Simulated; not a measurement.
Input (PBE-QIDH/def2-TZVPD):

Input:
```yaml
crystal:
  periodic: [false, false, false]
  atoms:
    - {symbol: Zn, position_ang: [-0.33633296, -0.31685854, -0.43001165]}
    - {symbol: Cl, position_ang: [1.70736839, 0.63245292, -0.98389702]}
    - {symbol: Cl, position_ang: [-1.11383964, -0.07329080, 1.74274111]}
basis:
  gaussian:
    orbitals: def2-TZVPD
hamiltonian:
  xc: {name: PBE-QIDH}
total_charge: -1
magnetization: {spin_polarized: true, initial_magnetization: 1}
correlation: {electrons: outside_noble_gas}
```

Output:

```
Functional definition: PBE-QIDH
integrals: 0.18 GiB planned
951 factors; integrals over basis functions are off by at most 8.4e-4 eV
mean field: 1.06 GiB planned
mean field evaluation 1: about -73434.1523 eV, gradient 1.1e1 eV
mean field evaluation 2: about -73434.3083 eV, gradient 1.1e1 eV
mean field evaluation 4: about -73435.0747 eV, gradient 2.0e0 eV
mean field evaluation 8: about -73435.1317 eV, gradient 3.4e-1 eV
mean field evaluation 16: about -73435.1343 eV, gradient 1.3e-3 eV
mean field -73435.13429244 eV, -2698.6914091253 hartree, gradient 6.9e-6 eV, S^2 0.752775; 0 other end points of the search recorded, 0 dependent functions left out
19 core orbitals not correlated
reference -73435.13430967 eV, -2698.6914097587 hartree; 14, 13 occupied and 110, 111 virtual orbitals, 951 factors
second order -23.96531538 eV of doubles, -0.00000000 eV of singles
Total energy: -73443.12274813 eV, -2698.9849794573 hartree
```

The spin state was set by rule; other spins were not relaxed.
